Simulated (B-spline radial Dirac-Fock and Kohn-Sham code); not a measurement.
Relative intensities of the K lines, Ta to Po

The computed values come from a radial B-spline solver: one-electron (LDA, Dirac) transition rates at Dirac-Fock energies. Each entry is the share of the radiative K rate in per cent; values in brackets are the Scofield rates tabulated in xraylib.

```csv
Z,element,Kα2,Kα1,Kβ3,Kβ1,Kβ2',radiative width (eV)
73,Ta,29.1 (28.9),50.7 (50.4),5.36 (5.58),10.4 (10.8),2.37 (2.53),35.2
74,W,29.1 (28.9),50.6 (50.2),5.37 (5.59),10.4 (10.8),2.39 (2.55),37.2
75,Re,29.1 (29.0),50.4 (50.1),5.38 (5.60),10.5 (10.8),2.41 (2.58),39.4
76,Os,29.2 (29.0),50.3 (50.0),5.39 (5.61),10.5 (10.8),2.43 (2.61),41.6
77,Ir,29.2 (29.0),50.2 (49.8),5.40 (5.62),10.5 (10.9),2.46 (2.63),43.9
78,Pt,29.2 (29.1),50.0 (49.7),5.41 (5.63),10.5 (10.9),2.48 (2.65),46.3
79,Au,29.3 (29.1),49.9 (49.6),5.42 (5.64),10.5 (10.9),2.50 (2.68),48.8
80,Hg,29.3 (29.2),49.7 (49.5),5.42 (5.64),10.6 (10.9),2.52 (2.70),51.4
81,Tl,29.4 (29.2),49.6 (49.3),5.43 (5.65),10.6 (10.9),2.54 (2.72),54.1
82,Pb,29.4 (29.3),49.4 (49.2),5.43 (5.65),10.6 (10.9),2.57 (2.75),56.9
83,Bi,29.4 (29.3),49.3 (49.0),5.44 (5.65),10.6 (11.0),2.59 (2.77),59.8
84,Po,29.5 (29.4),49.1 (48.9),5.44 (5.66),10.6 (11.0),2.61 (2.79),62.8
```
